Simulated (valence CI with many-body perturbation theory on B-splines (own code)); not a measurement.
The numbers below are computed, except where a source is named.
## Th74+: magnetic and hyperfine properties of the levels

Method: configuration interaction combined with many-body perturbation theory (CI+MBPT): six valence electrons over a frozen Dirac-Fock core [Ne], a basis of 9 s, 9 p, 8 d, 6 f, 3 g, 1 h functions for each j, with the one-electron correlation potential Σ1, the two-electron term Σ2, the three-electron term Σ3, Breit, model QED; selected CI, second order for the rest, scaled by the run's own slope (own B-spline code, finite nucleus).

No measured spectrum was set against this ion. As an estimate, large intervals hold to a few tenths of a per cent, small ones and those within an open d or f shell to about a per cent. Among the levels kept, up to 1200 cm⁻¹ of a level comes from second order outside the variational space, and about a tenth of that is noise between levels of different J, which matters for small intervals.

A/g_I is the dipole constant over the nuclear g factor μ/I (μ in nuclear magnetons, uniformly magnetised nucleus), B/Q the quadrupole constant per barn. Both hold the static response of the core; the bare values leave it out. Large factors of s and p1/2 electrons are usually good to 5 to 10 %; those of open d and f shells near neutrality can be off by tens of per cent, and small factors of p3/2, d and f electrons come from cancelling terms and can be off by a factor of two or in sign, in half-filled shells by more. B is blank for J = 1/2, where it vanishes, and for nearly pure S terms. Energies count from the lowest level. Levels with J = 0 are left out.

Levels are named by their leading jj configuration (3d3/2^4 stands for four electrons in 3d with j = 3/2), which in mixed levels can hold well under half, so a name can repeat and another be missing. Letters in brackets count levels of one name in rising energy.

| Level | E (eV) | g | A/g_I (MHz) | A/g_I bare | B/Q (MHz/b) | B/Q bare |
| --- | --- | --- | --- | --- | --- | --- |
| (3s^2 3p1/2^2 3p3/2^2) J=2 | 0.0 | 1.318 | 417000 | 414000 | 34600 | 34200 |
| (3s^2 3p1/2^2 3p3/2 3d3/2) J=2 | 303.1 | 1.038 | 321000 | 323000 | -5280 | -4990 |
| (3s^2 3p1/2^2 3p3/2 3d3/2) J=3 | 314.7 | 1.062 | 319000 | 322000 | 999000 | 993000 |
| (3s^2 3p1/2^2 3p3/2 3d3/2) J=1 | 314.8 | 1.073 | 313000 | 316000 | -405000 | -403000 |
| (3s^2 3p1/2^2 3p3/2 3d5/2) J=4 | 506.4 | 1.236 | 208000 | 211000 | 1010000 | 1000000 |
| (3s^2 3p1/2^2 3p3/2 3d5/2) J=2 | 517.4 | 1.210 | 117000 | 122000 | -573000 | -566000 |
| (3s^2 3p1/2^2 3p3/2 3d5/2) J=3 | 539.9 | 1.207 | 184000 | 187000 | -79500 | -75600 |
| (3s^2 3p1/2^2 3p3/2 3d5/2) J=1 | 555.2 | 1.060 | -162000 | -152000 | 129000 | 129000 |
| (3s^2 3p1/2^2 3d3/2^2) J=2 | 619.5 | 0.760 | 226000 | 233000 | 4230 | 4420 |
| (3s^2 3p1/2^2 3d3/2 3d5/2) J=3 | 829.9 | 1.064 | 127000 | 132000 | 42300 | 43100 |
| (3s^2 3p1/2^2 3d3/2 3d5/2) J=2 | 843.9 | 1.156 | 98900 | 104000 | -75100 | -77100 |
| (3s^2 3p1/2^2 3d3/2 3d5/2) J=4 | 849.3 | 1.041 | 138000 | 144000 | 281000 | 288000 |
| (3s^2 3p1/2^2 3d3/2 3d5/2) J=1 | 851.2 | 1.492 | -15900 | -12400 | 55200 | 56500 |
| (3s^2 3p1/2 3p3/2^3) J=1 | 913.6 | 1.483 | -828000 | -810000 | -440000 | -435000 |
| (3s^2 3p1/2 3p3/2^3) J=2 | 925.1 | 1.140 | 1670000 | 1650000 | -917000 | -907000 |
| (3s^2 3p1/2^2 3d5/2^2) J=4 | 1051.2 | 1.173 | 88100 | 92900 | 126000 | 129000 |
| (3s^2 3p1/2^2 3d5/2^2) J=2 | 1063.8 | 1.192 | 87100 | 92300 | -82400 | -84200 |
| (3s 3p1/2^2 3p3/2^3) J=2 | 1167.0 | 1.451 | 3660000 | 3600000 | -804000 | -796000 |
| (3s^2 3p1/2 3p3/2^2 3d3/2) J=1 [a] | 1187.9 | 1.177 | -1960000 | -1920000 | -310000 | -307000 |
| (3s^2 3p1/2 3p3/2^2 3d3/2) J=2 [a] | 1203.5 | 1.025 | 833000 | 827000 | -443000 | -438000 |
| (3s^2 3p1/2 3p3/2^2 3d3/2) J=1 [b] | 1210.2 | 1.024 | 838000 | 830000 | -172000 | -171000 |
| (3s^2 3p1/2 3p3/2^2 3d3/2) J=3 [a] | 1213.3 | 1.050 | 817000 | 811000 | 41900 | 43300 |
| (3s^2 3p1/2 3p3/2^2 3d3/2) J=4 | 1222.0 | 1.031 | 973000 | 964000 | 159000 | 163000 |
| (3s^2 3p1/2 3p3/2^2 3d3/2) J=2 [b] | 1240.9 | 0.787 | 1430000 | 1420000 | 527000 | 526000 |
| (3s^2 3p1/2 3p3/2^2 3d3/2) J=3 [b] | 1258.7 | 1.151 | 73100 | 79000 | 84800 | 85500 |
| (3s^2 3p1/2 3p3/2^2 3d3/2) J=2 [c] | 1270.6 | 1.239 | 836000 | 827000 | -93900 | -95500 |
| (3s^2 3p1/2 3p3/2^2 3d3/2) J=1 [c] | 1279.7 | 1.359 | 126000 | 130000 | 451000 | 447000 |
| (3s^2 3p1/2 3p3/2^2 3d3/2) J=1 [d] | 1296.1 | 0.977 | -1240000 | -1200000 | -331000 | -325000 |
| (3s^2 3p1/2 3p3/2^2 3d5/2) J=4 [a] | 1401.7 | 1.291 | -249000 | -239000 | 251000 | 252000 |
| (3s^2 3p1/2 3p3/2^2 3d5/2) J=3 [a] | 1401.9 | 1.306 | -424000 | -412000 | 105000 | 106000 |
| (3s^2 3p1/2 3p3/2^2 3d5/2) J=4 [b] | 1417.4 | 1.167 | 841000 | 832000 | 47400 | 49000 |
| (3s^2 3p1/2 3p3/2^2 3d5/2) J=5 | 1420.8 | 1.179 | 755000 | 748000 | 182000 | 185000 |
| (3s^2 3p1/2 3p3/2^2 3d5/2) J=1 [a] | 1423.8 | 0.851 | 2370000 | 2340000 | 21500 | 21700 |
| (3s^2 3p1/2 3p3/2^2 3d5/2) J=2 [a] | 1445.6 | 1.273 | -702000 | -684000 | 778000 | 772000 |

Problem. Take the isotope of mass number 229, with I = 5/2, μ = 0.46 μN and Q = 3.11 b. What is the hyperfine structure of (3s^2 3p1/2^2 3p3/2 3d3/2) J=3?

Solution. From the table A = 58700 MHz, B = 3110000 MHz. Shifts from the centre of gravity in MHz: F = 1/2: 1280000, F = 3/2: 527000, F = 5/2: -414000, F = 7/2: -1080000, F = 9/2: -816000, F = 11/2: 1220000.

Time and hardware: the run behind this needed 7.2 min on one thread of Intel Xeon at 2.3 GHz. The host was shared with other jobs.
